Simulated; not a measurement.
Correlation energies from several functionals, in hartree. Species: Fr4+ [Hg] 6p3; Sb3+ [Kr] 4d10 5s2; Sb [Kr] 4d10 5s2 5p3; Mg+ [Ne] 3s1; In3+ [Kr] 4d10. Method: non-relativistic Kohn-Sham, LDA (Slater exchange, Perdew-Wang correlation), spin-polarised, spherical densities, point nucleus; computed with a radial shooting solver on a logarithmic mesh with Libxc functionals. Every spin shell is full or empty, so the densities are truly spherical. Functionals are evaluated on that one density, not self-consistently.

\begin{tabular}{lrrrrr}
functional & Fr4+ & Sb3+ & Sb & Mg+ & In3+ \\ \hline
PW92 & -8.8839 & -4.7273 & -4.8336 & -0.84139 & -4.5277 \\
PZ & -8.8909 & -4.7261 & -4.8305 & -0.83823 & -4.5256 \\
Wigner & -4.4542 & -2.5873 & -2.6499 & -0.53707 & -2.4849 \\
Chachiyo & -8.7901 & -4.6671 & -4.7689 & -0.82560 & -4.4692 \\
PBEsol & -5.8440 & -2.9667 & -3.0580 & -0.45112 & -2.8470 \\
LYP & -4.5721 & -2.4956 & -2.5549 & -0.42840 & -2.3859 \\
P86 & -5.8709 & -2.9720 & -3.0642 & -0.42706 & -2.8471 \\
TPSS & -5.2189 & -2.6240 & -2.7015 & -0.38288 & -2.5213 \\
\end{tabular}

Time and hardware: 5 timed runs behind this took 0.11 to 0.31 s of wall time each (median 0.22 s), on one thread (processor not recorded).
